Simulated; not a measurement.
The numbers below are computed, except where a source is named.
Polarisability of the mendelevium ion Md2+, [Rn] 5f13, at imaginary frequency. Code: a radial shooting solver on a logarithmic mesh with Libxc functionals. Model: scalar-relativistic Kohn-Sham, exchange-only LDA, spin-unpolarised, spherical densities, finite nucleus; Fermi nuclear charge, rms radius 5.89 fm (estimated from 0.836 A^(1/3) + 0.57 fm). Response by self-consistent Sternheimer equations with the Hartree and adiabatic exchange-only LDA kernel, the relativistic mass of each level held fixed and spin-orbit coupling left out.

| w (hartree) | alpha1(iw) (bohr^3) |
|---|---|
| 0.00266 | 9.581 |
| 0.0143 | 9.574 |
| 0.0360 | 9.536 |
| 0.0697 | 9.417 |
| 0.118 | 9.145 |
| 0.186 | 8.660 |
| 0.280 | 7.963 |
| 0.413 | 7.119 |
| 0.605 | 6.156 |
| 0.892 | 5.035 |
| 1.35 | 3.753 |
| 2.12 | 2.444 |
| 3.59 | 1.318 |
| 6.94 | 0.5243 |
| 17.5 | 0.1188 |

Static values: alpha1 = 9.582 bohr^3 (1.420 angstrom^3; uncoupled 23.76). C6 = 68.13, triple-dipole C9 = 416.9 atomic units. One-pole (London) frequency 4 C6 / (3 alpha1^2) = 0.990 hartree, against 0.698 for minus the highest occupied eigenvalue.

Run time: the run behind this took 1.2 s on one thread (processor not recorded).
